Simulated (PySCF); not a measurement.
Open-shell species derived from `ClC1=CO[SiH2]OC1`. All by UKS B3LYP (pcH-1 on C Cl H O Si) in PySCF, non-relativistic with spin–orbit coupling as a perturbation, on GFN2-xTB geometries; isolated species, one conformer each; SCF stability not tested. Couplings are magnitudes for isotopes of over 50 % abundance, averaged over nuclei equivalent by connectivity (but not across a short bond from an atom whose three angles sum to over 350°); populations are Mulliken's. Couplings are sensitive to structure, and on GFN2-xTB geometries they can be far from those on DFT ones, by a factor of two or more for some ions and for spin on atoms past the first row.

```
            species                change   ⟨S²⟩      g1      g2      g3          largest spin population on                            largest couplings
 ClC1=[C]O[SiH2]OC1  H removed from sp2 C  0.759  2.0003  2.0028  2.0033     carbon bonded to C and O (0.94)                 1 × 35Cl 8 MHz, 2 × 1H 3 MHz
    ClC1=CO[SiH]OC1     H removed from Si  0.752  2.0012  2.0022  2.0024  silicon bonded to 2 O and H (0.78)                               1 × 1H 250 MHz
ClC1=CO[SiH2]O[CH]1  H removed from sp3 C  0.775  2.0022  2.0032  2.0035  carbon bonded to C, O and H (0.58)  2 × 1H 43 MHz, 2 × 1H 3 MHz, 1 × 35Cl 2 MHz
```

(1) Predict the same entries for `Cl[C+]1[CH]O[SiH2]OC1` [radical] (charge +1) (electron removed).

(2) Which has the highest and which the lowest g_iso, and which the widest g anisotropy?

(3) How many first-order lines does each doublet give under fast tumbling, over what width, and where is its centre at 9.5 GHz?

Results:

(1) ⟨S²⟩: 0.753; g1: 2.0018; g2: 2.0107; g3: 2.0152; largest spin population on: carbon bonded to 2 C and Cl (0.41); largest couplings: 2 × 1H 77 MHz, 1 × 1H 18 MHz, 2 × 1H 11 MHz, 1 × 35Cl 9 MHz. Largest spin populations (Mulliken): C2 (+0.41), O4 (+0.20), C3 (+0.20) and Cl1 (+0.17). Four atoms exceed +0.15. (Numbering: [Cl:1][C+:2]1[CH:3][O:4][SiH2:5][O:6][CH2:7]1 (hydrogens: H8 on C3; H9, H10 on Si5; H11, H12 on C7).)

(2) Highest: Cl[C+]1[CH]O[SiH2]OC1 (charge +1 and doublet state) (2.0092, largest spin population on carbon bonded to 2 C and Cl). Lowest: ClC1=CO[SiH]OC1 (2.0019, largest spin population on silicon bonded to 2 O and H). Widest: Cl[C+]1[CH]O[SiH2]OC1 (charge +1 and doublet state), g3 − g1 = 0.0134, which alone would spread the powder pattern at 94 GHz over 22.3 mT.

(3) 
```json
{"species": "Cl[C+]1[CH]O[SiH2]OC1 (charge +1 and doublet state)", "lines": "72", "width (mT)": "7.8", "centre (mT)": "337.82"}
{"species": "ClC1=[C]O[SiH2]OC1", "lines": "12", "width (mT)": "1.1", "centre (mT)": "339.02"}
{"species": "ClC1=CO[SiH]OC1", "lines": "2", "width (mT)": "8.9", "centre (mT)": "339.05"}
{"species": "ClC1=CO[SiH2]O[CH]1", "lines": "36", "width (mT)": "3.4", "centre (mT)": "338.87"}
```

Splittings under 0.05 mT aren't counted.

The drawing needn't show where the spin sits: the atom drawn as the radical centre holds a spin population of 0.20 in Cl[C+]1[CH]O[SiH2]OC1 (charge +1 and doublet state) and 0.58 in ClC1=CO[SiH2]O[CH]1.

Timing: 4 timed runs behind this (inputs of 11 to 12 atoms) took 59 to 88 s of wall time each, on one thread of Arm Neoverse N1 or Arm Neoverse V1. The hosts were shared with other jobs, which can slow a run.
